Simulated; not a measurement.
Computed order of ionisation of vanadium. At each step one electron was removed from each of the four highest sub-shells of the ion before, moves of one valence electron (up to charge 6) and the configuration listed by NIST were tried, and the lowest configuration was kept. Method: scalar-relativistic Kohn-Sham, r2SCAN, spin-polarised, spherical densities, finite nucleus; meta-GGA in the generalised Kohn-Sham scheme; Fermi nuclear charge, rms radius of each element as measured or else 0.836 A^(1/3) + 0.57 fm; computed with a radial shooting solver on a logarithmic mesh with Libxc functionals. Open shells are filled with parallel spins first.

species  lowest configuration found                 NIST configuration  margin to the next tried (eV)  IE (eV)  NIST IE (eV)       kind
V                      [Ar] 3d4 4s1  [Ar] 3d3 4s2 lies 1.492 eV higher                          1.492    7.045         6.746       exp.
V+                         [Ar] 3d4                               same                          1.067   15.798         14.63       exp.
V2+                        [Ar] 3d3                               same                          5.742   29.819        29.311       exp.
V3+                        [Ar] 3d2                               same                         11.623   46.374        46.709       exp.
V4+                        [Ar] 3d1                               same                         18.379   64.906        65.282       exp.
V5+                            [Ar]                               same                         41.707   129.13        128.13       exp.
V6+                    [Ne] 3s2 3p5                               same                         28.776   150.81         150.7  semi-emp.
V7+                    [Ne] 3s2 3p4                               same                         29.006   172.62         173.6  semi-emp.
V8+                    [Ne] 3s2 3p3                               same                         29.032   205.47         206.0  semi-emp.
V9+                    [Ne] 3s2 3p2                               same                         16.559   230.05         230.5  semi-emp.
V10+                   [Ne] 3s2 3p1                               same                         19.332   254.64         254.8  semi-emp.
V11+                       [Ne] 3s2                               same                         22.919   306.53         308.5  semi-emp.
V12+                       [Ne] 3s1                               same                         518.01   336.05        336.27  semi-emp.
V13+                           [Ne]                               same                         526.20   902.14         896.0       exp.

Reference values: NIST Atomic Spectra Database (exp. = measured, semi-emp. = semi-empirical, theory = theoretical value adopted there). Open shells are spherical and high-spin; term and fine-structure splittings are not resolved.

Run times: 15 timed runs behind this took 0.05 to 0.11 s of wall time each (median 0.07 s), on one thread (processor not recorded).
